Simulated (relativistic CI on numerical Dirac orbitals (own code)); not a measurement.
**Slater and spin-orbit integrals, At⁴⁴⁺**

These numbers are calculated, not measured: Dirac-Coulomb-Breit CI, separate exchange-only KLI orbitals for each configuration, a model potential for QED, unscaled Slater integrals (own radial code, finite nucleus).

Slater integrals F^k, G^k are unscaled and averaged over j, outside the closed core [Ar] 3d10; ζ comes from projecting the Hamiltonian with its Breit term on Σ l·s of the shell.

- 4s2.4p6.4d5: F^2(4d,4d) = 287400, F^4(4d,4d) = 195800, ζ(4d) = 122120 cm⁻¹; <r>(4d) = 0.3479, <r^2>(4d) = 0.1385 (bohr units).
- 4s2.4p6.4d4.4f: F^2(4d,4d) = 287230, F^4(4d,4d) = 195680, ζ(4d) = 121990, F^2(4d,4f) = 290100, F^4(4d,4f) = 188380, G^1(4d,4f) = 287990, G^3(4d,4f) = 201830, G^5(4d,4f) = 149310, ζ(4f) = 23919 cm⁻¹; <r>(4d) = 0.3481, <r^2>(4d) = 0.1387, <r>(4f) = 0.3221, <r^2>(4f) = 0.1173 (bohr units).
- 4s2.4p5.4d6: ζ(4p) = 997760, F^2(4d,4d) = 287330, F^4(4d,4d) = 195750, F^2(4p,4d) = 287630, G^1(4p,4d) = 355190, G^3(4p,4d) = 227800, ζ(4d) = 121720 cm⁻¹; <r>(4p) = 0.3474, <r^2>(4p) = 0.1369, <r>(4d) = 0.3479, <r^2>(4d) = 0.1385 (bohr units).

(1) Give the Racah parameters of the d shell in 4s2.4p6.4d5.

Averages of the first 9 configurations, taken without configuration mixing, which lowers the lowest level and can move excited configurations by several eV; other configurations of the list can lie among them:

```csv
Configuration,Parity,States,Average energy above the lowest level (eV)
4s2.4p6.4d5,even,252,78.9
4s2.4p6.4d4.4f,odd,2940,348.6
4s2.4p5.4d6,odd,1260,380.0
4s.4p6.4d5.4f,odd,7056,914.8
4p6.4d7,even,120,1222.2
4p5.4d8,odd,270,1519.5
4s2.4p6.4d3.5s2,even,120,1470.8
4s2.4p6.4d2.4f.5s2,odd,630,1739.3
4s.4p6.4d3.4f.5s2,odd,3360,2306.4
```

Answers

(1) B = F²/49 − 5F⁴/441 = 3645 cm⁻¹ and C = 35F⁴/441 = 15539 cm⁻¹.

Run time: the calculation behind this took 1.1 s (wall time) on one thread of Arm Neoverse V2. The host was shared, so the time is rough.
